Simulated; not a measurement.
Reactions of `[SiH3]C[CH2][GeH3]`.

Isolated molecules relaxed with PBE0-D4/def2-TZVP; ΔE leaves out vibrations. CCSD(T)/CBS is the MP2 limit (def2-TZVPP, def2-QZVPP) plus CCSD(T) − MP2 in def2-TZVPP, frozen cores. This one scheme is used for every species. Functionals use def2-TZVPP. For As, Ge outer-core shells are correlated without core-valence functions, which leaves a few kJ/mol of doubt a bond. Scalar relativity is left out up to krypton. One conformer a species, not always the lowest.

```csv
reaction,CCSD(T)/CBS(def2) (kcal/mol)
`[SiH3]C[CH2][GeH3]` + `C=C[SiH](N)Cl` → `N[SiH](Cl)[GeH3]` + `C=CCC[SiH3]`,?
`[SiH3]C[CH2][GeH3]` + `NC(=O)S` → `O=C(S)[NH][GeH3]` + `CC[SiH3]`,-10.2
`[SiH3]C[CH2][GeH3]` + `[CH3][AlH2]` → `[CH3][AlH][CH2][GeH3]` + `C[SiH3]`,-17.0
`[SiH3]C[CH2][GeH3]` + `C[CH2][Al]([NH2])[F]` → `C[CH2][Al]([F])[SiH3]` + `NC[CH2][GeH3]`,37.5
`[SiH3]C[CH2][GeH3]` + arsine → `[SiH3]CC[AsH2]` + GeH₄,3.2
```

Fill in the missing values. (Best estimate.)

The calculation gave: `[SiH3]C[CH2][GeH3]` + `C=C[SiH](N)Cl` → `N[SiH](Cl)[GeH3]` + `C=CCC[SiH3]`: +2.8 kcal/mol.

Largest T1 diagnostic: 0.015, for `NC(=O)S`.

Wall times of runs on species here: CCSD(T)/def2-QZVPP single point (3 runs), 33 s to 6.2 min each. They ran on 2 threads (processor not recorded). Development build of the program.
